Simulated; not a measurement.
Ideal-gas functions of `C#CO[SiH2]Br` at 800 K and 1 bar, from a frequency run at PBE0-D4/def2-TZVP.

Molar mass 151.04 g/mol, point group Cs (symmetry number 1), electronic degeneracy 1, moments of inertia 31.363, 547.629, 572.887 u Å². Harmonic wavenumbers (cm⁻¹, unscaled): 38, 84, 181, 439, 454, 495, 576, 597, 622, 705, 757, 872, 956, 1175, 2268, 2286, 2297, 3499.

Use S(trans) = R[1.5 ln M + 2.5 ln T − 1.1517]; rotational temperatures θ = 24.2544 K / I; S(rot) = R[ln(√π/σ · √(T³/θAθBθC)) + 1.5]; for each mode x = 1.438777 ν̃/T, S = R[x/(eˣ − 1) − ln(1 − e⁻ˣ)] and H = RT x/(eˣ − 1); 1 cm⁻¹ = 0.0119627 kJ/mol; R = 8.31446 J/(mol·K).

Task: By hand: the entropy, in J/(mol·K).

Result: Translation 191.9. Rotation: θ = 0.7733, 0.0443, 0.0423 K, giving 127.8. Vibration, mode by mode: 30.63, 24.04, 17.68, 10.49, 10.23, 9.55, 8.38, 8.11, 7.80, 6.88, 6.36, 5.38, 4.76, 3.49, 0.73, 0.71, 0.70, 0.11, in all 156.0. Electronic 0.0. Sum 475.7 J/(mol·K).

Task: By hand: H − E and G − E in kJ/mol, counted from the electronic energy.

Result: Zero-point energy ½ × 18301 × 0.0119627 = 109.5; thermal vibration 57.2; translation, rotation and pV give 4 RT = 26.6. H − E = 193.3 kJ/mol, and G − E = 193.3 − 800 × 475.7/1000 = -187.3 kJ/mol.

Vibration gives 33 % of the entropy, 54.7 J/(mol·K) of it from the modes under 150 cm⁻¹: soft modes count most, and the harmonic formula is weakest for them. The sum counts one conformer and one mirror image; others add a mixing term.

Wall-clock times of runs on this molecule (8 atoms): PBE0-D4/def2-TZVP relaxation, 30 s; PBE0-D4/def2-TZVP vibrational analysis, 2.1 min. They ran on 4 threads of Arm Neoverse V1. The hosts were shared with other jobs. The program was a development build.
